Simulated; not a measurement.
Input:

Input:
```yaml
crystal:
  periodic: [false, false, false]
  atoms:
    - {symbol: F, position_ang: [-0.36358281, -1.27304471, 1.29021730]}
    - {symbol: H, position_ang: [-0.45913799, -2.18809968, 1.45584690]}
    - {symbol: C, position_ang: [0.83305584, 1.17748341, -0.69623475]}
    - {symbol: O, position_ang: [-0.36305827, 0.27079129, -0.74542317]}
    - {symbol: H, position_ang: [0.79829879, 1.75265651, -1.61475862]}
    - {symbol: H, position_ang: [1.68759742, 0.51057827, -0.67713904]}
    - {symbol: H, position_ang: [0.76397483, 1.79517634, 0.19388641]}
    - {symbol: H, position_ang: [-1.20857141, 0.74438533, -0.83829743]}
    - {symbol: H, position_ang: [-0.40378527, -0.38852515, 0.00930006]}
basis:
  gaussian:
    orbitals: def2-TZVPD
hamiltonian:
  xc: {name: B2PLYP}
total_charge: 1
magnetization: {spin_polarized: false}
correlation: {electrons: outside_noble_gas}
```

Question: What final total energy does it print?

Answer: -216.43860 Eh (B2PLYP/def2-TZVPD). The basis has 171 functions.

It need not be the lowest isomer of its formula.
